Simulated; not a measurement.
Reactions of CH₅BO₂Te, SMILES `C[Te]B(O)O`.

Program: an electronic-structure code. Geometries: PBE0-D4/def2-TZVP. ΔE: electronic, gas phase. CCSD(T)/CBS is the MP2 limit (def2-TZVPP, def2-QZVPP) plus CCSD(T) − MP2 in def2-TZVPP, frozen cores. This one scheme is used for every species. DFT in def2-TZVPP. def2 core potentials past Kr. For As, Te outer-core shells are correlated without core-valence functions, which leaves a few kJ/mol of doubt a bond. Scalar relativity is left out up to krypton. One conformer a species, not always the lowest.

| reaction | ωB97M-V (kJ/mol) | HF/CBS(def2) (kJ/mol) | CCSD(T)/CBS(def2) (kJ/mol) |
| --- | --- | --- | --- |
| `C[Te]B(O)O` + `[AlH2][SiH3]` → `C[Te][AlH][SiH3]` + `OBO` | -93 | -96 | -97 |
| `C[Te]B(O)O` + `C#C[SiH3]` → `C#C[SiH2][Te]C` + `OBO` | -24 | -23 | -25 |
| `C[Te]B(O)O` + SiH₄ → `OB(O)[Te][SiH3]` + CH₄ | -102 | -94 | -100 |
| `C[Te]B(O)O` + `C[SiH3]` → `C[SiH2][Te]B(O)O` + CH₄ | -107 | -101 | -107 |
| `C[Te]B(O)O` + `C=C(F)[SiH3]` → `C=C(F)[Te]C` + `OB(O)[SiH3]` | 100 | 110 | 99 |
| `C[Te]B(O)O` + `C1[SiH2]C[SiH2]1` → `OB(O)[TeH]` + `C[SiH]1C[SiH2]C1` | -38 | -33 | -31 |
| `C[Te]B(O)O` + `CCO[SiH2]C` → `C[SiH2]OB(O)O` + `CC[Te]C` | -137 | -148 | -142 |
| `C[Te]B(O)O` + `O[AsH2]` → `C[Te][AsH]O` + `OBO` | -33 | -31 | -34 |
| `C[Te]B(O)O` + `CBSCC` → `CCSB(O)O` + `CB[Te]C` | 1 | 3 | -3 |
| `C[Te]B(O)O` + H₂ → `OB(O)[TeH]` + CH₄ | -59 | -79 | -52 |

Largest T1 diagnostic: 0.014, for `OB(O)[SiH3]`.

Wall times of runs on species here (2 to 15 atoms): PBE0-D4/def2-TZVPP single point (26 runs), 0.05 to 7.5 s each on 2 to 4 threads, plus one NVIDIA H100 GPU for 4 of the runs; PBE0-D4/def2-TZVP vibrational analysis (15 runs), 0.15 s to 2.7 min each on 2 to 4 threads. They ran on various AMD EPYC and Arm Neoverse processors (where recorded). Some hosts and some GPUs were shared, so the times are rough. The program was a development build.
